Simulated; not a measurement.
Consider the redistribution: `[AlH2][NH][SiH2][SiH3]` + `CB(F)[SiH3]` → `F[B]([AlH2])[SiH3]` + `CN[SiH2][SiH3]`.

Isolated molecules relaxed with PBE0-D4/def2-TZVP; ΔE leaves out vibrations. CCSD(T)/CBS is the MP2 limit (def2-TZVPP, def2-QZVPP) plus CCSD(T) − MP2 in def2-TZVPP, frozen cores. Each species was taken in one conformer, which may not be the lowest.

```tsv
species	MP2/def2-QZVPP energy (Eh)
`[AlH2][NH][SiH2][SiH3]`	-879.60723
`CB(F)[SiH3]`	-455.26361
`F[B]([AlH2])[SiH3]`	-658.56664
`CN[SiH2][SiH3]`	-676.20372
```

Question: Work out ΔE.

Answer: ΔE = (-658.56664) + (-676.20372) − (-879.60723) − (-455.26361) = 0.10048 Eh = +263.8 kJ/mol. CCSD(T)/CBS gives +250.4 kJ/mol.

Largest T1 diagnostic among the species: 0.015.

From PBE to PBE0 (25 % exact exchange), in def2-TZVPP and without D4, ΔE moves by +6.3 kJ/mol.

Wall times of runs on species here: PBE0-D4/def2-TZVP vibrational analysis (3 runs), 86 s to 2.4 min each. They ran on 2 to 4 threads of Arm Neoverse V1 (where recorded). Some shared hosts; development build.
